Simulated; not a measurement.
CH7SSbSi (`SC[SiH2][SbH2]`), relaxed with RKS PBE0-D4/def2-TZVP in the Gaussian-basis code of the program from a PBE-D4/def2-SVP geometry. The force threshold is 0.005 eV/Å; the program also tests the step.

Charge 0, multiplicity 1. Sb: def2 effective core potential.

Start:

```xyz
11

S     0.163    0.195    2.694
C    -0.426    0.392    0.963
Si    0.818   -0.302   -0.300
Sb   -0.001   -0.103   -2.772
H     0.260   -1.165    2.668
H    -1.437   -0.045    0.830
H    -0.523    1.486    0.811
H     2.134    0.415   -0.159
H     1.043   -1.763   -0.001
H    -1.569   -0.655   -2.270
H    -0.463    1.543   -2.465
```

| step | energy (eV) | largest force (eV/Å) | largest move (Å) |
| --- | --- | --- | --- |
| 1 | -26394.6825 | 0.556 | 0.000 |
| 2 | -26394.7111 | 0.616 | 0.092 |
| 3 | -26394.7301 | 0.138 | 0.053 |
| 4 | -26394.7323 | 0.036 | 0.016 |
| 5 | -26394.7328 | 0.021 | 0.031 |
| 6 | -26394.7329 | 0.014 | 0.024 |
| 7 | -26394.7329 | 0.007 | 0.004 |
| 8 | -26394.7329 | 0.002 | 0.004 |

End:

```xyz
11

S     0.137    0.176    2.666
C    -0.438    0.396    0.960
Si    0.792   -0.302   -0.278
Sb    0.007   -0.103   -2.726
H     0.361   -1.146    2.598
H    -1.437   -0.024    0.826
H    -0.518    1.476    0.815
H     2.094    0.400   -0.134
H     1.000   -1.747    0.023
H    -1.552   -0.651   -2.287
H    -0.447    1.525   -2.462
```

Run time 36 s (4 threads of an Arm Neoverse V1 on a shared host); peak host memory 0.59 GiB.
